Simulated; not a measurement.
## A relaxation, step by step

CH6OSSn, closed shell, PBE0-D4/def2-TZVP. Settings:

```yaml
hamiltonian: {xc: pbe0, dispersion: d4}
relax: {f_tol: 0.005, max_steps: 200}
```

Start, a step off a saddle point along its unstable mode:

```xyz
10
angstrom
Sn -1.5762 0.7284 0.2437
O 0.5472 0.1719 0.5011
C 1.1736 -0.8968 -0.2315
S -0.4258 2.5743 -0.3881
H 0.6460 0.9804 0.1684
H -2.2577 0.4596 1.7920
H -2.1025 -0.4913 -0.8582
H 2.2428 -0.8649 -0.0454
H 0.9657 -0.7981 -1.2969
H 0.7869 -1.8635 0.1150
```

```
step  energy less the last (meV)  largest force component (eV/Å)
   1                       652.5                           8.118
   2                        60.8                           0.880
   3                        37.4                           0.890
   4                        11.6                           0.508
   5                         6.4                           0.240
   6                         1.3                           0.099
   7                         0.3                           0.061
   8                         0.2                           0.043
   9                         0.1                           0.024
  10                         0.0                           0.005
  11                         0.0                           0.002
```

Step 4, positions (Å) and forces (eV/Å):

```tsv
atom	x	y	z	Fx	Fy	Fz
Sn1	-1.603	0.795	0.217	-0.040	0.051	-0.020
O2	0.548	0.061	0.543	0.057	0.508	-0.051
C3	1.191	-0.948	-0.236	0.015	0.027	-0.047
S4	-0.696	2.734	-0.457	-0.027	-0.042	0.012
H5	0.823	0.973	0.251	-0.029	-0.499	0.110
H6	-2.229	0.494	1.782	0.011	-0.015	-0.007
H7	-2.083	-0.473	-0.837	0.016	-0.005	0.005
H8	2.263	-0.934	-0.035	-0.019	-0.017	-0.010
H9	1.009	-0.795	-1.303	0.004	-0.021	0.023
H10	0.778	-1.907	0.075	0.013	0.015	-0.016
```

Step 5, positions (Å) and forces (eV/Å):

```
atom       x       y       z      Fx      Fy      Fz
 Sn1  -1.603   0.799   0.215  -0.040   0.037  -0.014
  O2   0.552   0.068   0.545   0.012   0.220  -0.005
  C3   1.187  -0.947  -0.235   0.021   0.016  -0.033
  S4  -0.708   2.742  -0.461  -0.032  -0.031   0.008
  H5   0.836   0.968   0.253   0.031  -0.240   0.044
  H6  -2.225   0.485   1.778   0.008  -0.002   0.003
  H7  -2.073  -0.476  -0.834   0.016  -0.003  -0.007
  H8   2.260  -0.941  -0.036  -0.011  -0.007  -0.003
  H9   1.006  -0.794  -1.302  -0.003  -0.009   0.009
 H10   0.769  -1.903   0.076  -0.001   0.019  -0.003
```

Step 10, positions (Å) and forces (eV/Å):

```tsv
atom	x	y	z	Fx	Fy	Fz
Sn1	-1.599	0.808	0.207	0.001	0.000	-0.002
O2	0.572	0.082	0.559	0.003	-0.002	0.000
C3	1.169	-0.947	-0.235	-0.002	-0.005	-0.002
S4	-0.798	2.778	-0.487	-0.001	0.000	0.000
H5	0.913	0.957	0.287	-0.001	0.002	0.000
H6	-2.204	0.474	1.773	0.000	0.000	0.000
H7	-2.000	-0.499	-0.833	-0.001	0.000	0.000
H8	2.241	-0.988	-0.037	0.000	0.002	0.001
H9	0.992	-0.776	-1.299	0.001	0.001	0.001
H10	0.713	-1.888	0.065	0.000	0.003	0.000
```

Last step (11):

| atom | x (Å) | y (Å) | z (Å) |
| --- | --- | --- | --- |
| Sn1 | -1.5987 | 0.8083 | 0.2069 |
| O2 | 0.5724 | 0.0824 | 0.5585 |
| C3 | 1.1696 | -0.9472 | -0.2349 |
| S4 | -0.7995 | 2.7777 | -0.4877 |
| H5 | 0.9129 | 0.9567 | 0.2858 |
| H6 | -2.2022 | 0.4738 | 1.7734 |
| H7 | -2.0009 | -0.5001 | -0.8318 |
| H8 | 2.2409 | -0.9892 | -0.0343 |
| H9 | 0.9946 | -0.7748 | -1.2995 |
| H10 | 0.7110 | -1.8877 | 0.0635 |

Hardware: 8 CPU threads of an Intel Xeon 6975P-C, shared host. Wall time about 14 s.
